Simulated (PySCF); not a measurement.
C4H3F2PSe.
Numbering: `[F:1][C:2]1=[CH:3][P@H:4](=[Se:5])[C:6]([F:7])=[CH:8]1` (hydrogens: H9 on C3; H10 on P4; H11 on C8)

The closed-shell ground state was solved at several levels (PySCF, density fitting, gas phase). Isolated species at its GFN2-xTB geometry, gas phase. Relativistic effects, spin–orbit coupling among them, are left out although an element past zinc is present.

```json
{"level": "CAM-B3LYP/def2-SVPD", "basis functions": "215", "total energy (Eh)": "-3096.1323", "HOMO (eV)": "-7.90", "LUMO (eV)": "-1.46", "gap (eV)": "6.44", "dipole (D)": "3.40"}
{"level": "PBE0/pcSseg-1", "basis functions": "182", "total energy (Eh)": "-3095.6919", "HOMO (eV)": "-6.68", "LUMO (eV)": "-2.49", "gap (eV)": "4.19", "dipole (D)": "3.10"}
```

Problem. What might PBE0/def2-SVPD (215 basis functions) give for the same quantities?

Solution. Total energy -3095.3609 Eh, HOMO -6.70 eV, LUMO -2.56 eV, gap 4.14 eV, dipole 3.26 D.

Problem. Over all these levels, which gives the widest orbital gap and which the narrowest?

Solution. CAM-B3LYP/def2-SVPD (range-separated hybrid) has the widest, 6.44 eV, and PBE0/def2-SVPD (global hybrid, 25 % exact exchange) the narrowest, 4.14 eV. The two share the basis. From the narrowest to the widest the HOMO moves by -1.20 eV and the LUMO by +1.10 eV.

Problem. How far do the dipole and the HOMO energy spread over the levels?

Solution. The dipole runs from 3.10 to 3.40 D (mean 3.25 D) and the HOMO from -7.90 to -6.68 eV.

Wall-clock times with 11 atoms in the input: PBE0/pcSseg-1 NMR shielding, 36 s on one thread of Arm Neoverse V1; TDDFT PBE0/def2-SVPD, 44 s on one thread of Arm Neoverse V1; TDDFT CAM-B3LYP/def2-SVPD, 68 s on one thread of Intel Xeon Platinum 8259CL. This isn't a like-for-like benchmark. The hosts were shared, so the times are rough.
